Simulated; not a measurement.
The same ligand exchange along the group F, Cl, Br.

Calculated with an electronic-structure code (gas phase, PBE0-D4/def2-TZVP geometries, no zero-point term in ΔE). CCSD(T)/CBS is the MP2 limit (def2-TZVPP, def2-QZVPP) plus CCSD(T) − MP2 in def2-TZVPP, frozen cores. This one scheme is used for every species. Functionals use def2-TZVPP. Elements past krypton have def2 core potentials. For Br, Cd outer-core shells are correlated without core-valence functions, which leaves a few kJ/mol of doubt a bond. Scalar relativity is left out up to krypton. Each species was taken in one conformer, which may not be the lowest.

```csv
reaction,ωB97X-V (kJ/mol),CCSD(T)/def2-SVP (kJ/mol),HF/CBS(def2) (kJ/mol),B97M-V (kJ/mol),CCSD(T)/CBS(def2) (kJ/mol)
`[OH][Cd][F]` + CH₃SH → `C[S][Cd][OH]` + H–F,-36,-41,-28,-33,-51
`[OH][Cd][Cl]` + CH₃SH → `C[S][Cd][OH]` + HCl,45,40,66,43,39
`[OH][Cd][Br]` + CH₃SH → `C[S][Cd][OH]` + HBr,68,65,93,63,64
```

Largest T1 diagnostic: 0.017, for `[OH][Cd][F]`.

Wall-clock times of runs on species here: PBE0-D4/def2-TZVP vibrational analysis (8 runs), 1.2 to 72 s each. They ran on 2 to 4 threads of various AMD EPYC, Arm Neoverse and Intel Xeon processors (where recorded). Some shared hosts; development build.
